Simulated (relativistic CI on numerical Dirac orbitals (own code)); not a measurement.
Method of calculation: Dirac-Coulomb-Breit CI, KLI orbitals optimised for each configuration, a model potential for QED, unscaled Slater integrals (own radial code, finite nucleus).

The strongest absorption lines from the ground level of an ion, among the configurations computed and to levels below about 1380 eV (vacuum wavelength in Å, gf): 16.187 (2.6), 16.254 (3.6), 16.320 (4.1), 16.595 (0.15), 18.163 (0.75), 18.706 (1.1), 33.486 (2.6), 35.009 (0.71).

**Question.** Which ion is it?
A. Sg72+
B. Ra54+
C. Fm64+
D. Fm66+

**Answer.** D. Fm66+ has 34 electrons and the ground level 4s²4p⁴ ³P2; the strongest line goes to 4s²4p³4d ³D°3. The pattern of lines fixes the number of electrons, and along that sequence the line energies rise steadily with the charge (about as its square where n changes within one kind of shell, about linearly where n is kept but much faster in heavy ions where fine structure, which grows about as Z⁴, sets the gap, and irregularly where shells cross), which fixes Z. Configurations outside the model, such as inner-shell arrays, can give stronger lines. At this charge energies of transitions that change n are usually good to better than 1 %, and those within a shell (Δn = 0) to a few per cent.

LS names give the leading component of a level, which can be under half, so a name can repeat, a term be missing and a line seem to break the LS rules.

The run behind this needed 3.9 s on one thread of Arm Neoverse N1. The host was shared with other jobs, which can slow a run.
